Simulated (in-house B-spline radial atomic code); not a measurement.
What moves the levels of Md⁴⁺ ([Rn] 5f11)? Method: Dirac-Hartree-Fock, average of configuration, Fermi nucleus of rms radius 5.89206 fm. Calculated with an all-electron radial atomic-structure program (B-spline basis).

Baseline run (computed): total energy -35789.9503 hartree, 1s1/2 at -5391.91 hartree, 5f7/2 at -60.43 eV with <r> = 1.001 bohr.

Scaling the speed of light c (a factor of 100 is close to the non-relativistic limit):

```tsv
c/c0	ΔE (hartree)	5f7/2 level (eV)	5f7/2 <r> (bohr)
0.95	-604.22	-59.0135	1.012
0.98	-223.4	-59.889	1.005
1.02	202.9	-60.9397	0.9976
2	3031	-70.1719	0.9422
100	3764.3	-73.3392	0.9271
```

Changing the nucleus:

```json
{"nucleus": "Gaussian nucleus of rms radius 5.89206 fm", "ΔE (eV)": "-13.4"}
{"nucleus": "uniform spherical nucleus of rms radius 5.89206 fm", "ΔE (eV)": "2.62"}
{"nucleus": "Gaussian nucleus of rms radius 0.01 fm", "ΔE (eV)": "-1270"}
{"nucleus": "Fermi nucleus of rms radius 5.7742 fm", "ΔE (eV)": "-33.6"}
{"nucleus": "Fermi nucleus of rms radius 6.0099 fm", "ΔE (eV)": "33.8"}
```

A larger nucleus binds the electrons less, roughly as the density at the nucleus times the change of the nuclear <r²>. At equal rms radius the shape enters only through higher moments. A radius of 0.01 fm is nearly a point.

(1) The nuclear charge is raised by 0.1. What does the Hellmann-Feynman theorem predict for the energy, and what is found?

Answers

(1) dE/dZ ≈ -Σ<1/r>, which is -937.01 at the start and -938.798 at the end; their mean times 0.1 is -93.79 hartree, and the two runs differ by -93.758 hartree. The gap comes from the finite nucleus, inside which the potential is weaker than 1/r.

Run times: 12 timed runs behind this took 0.95 to 3.8 s of wall time each (median 1.4 s), on one thread (processor not recorded).
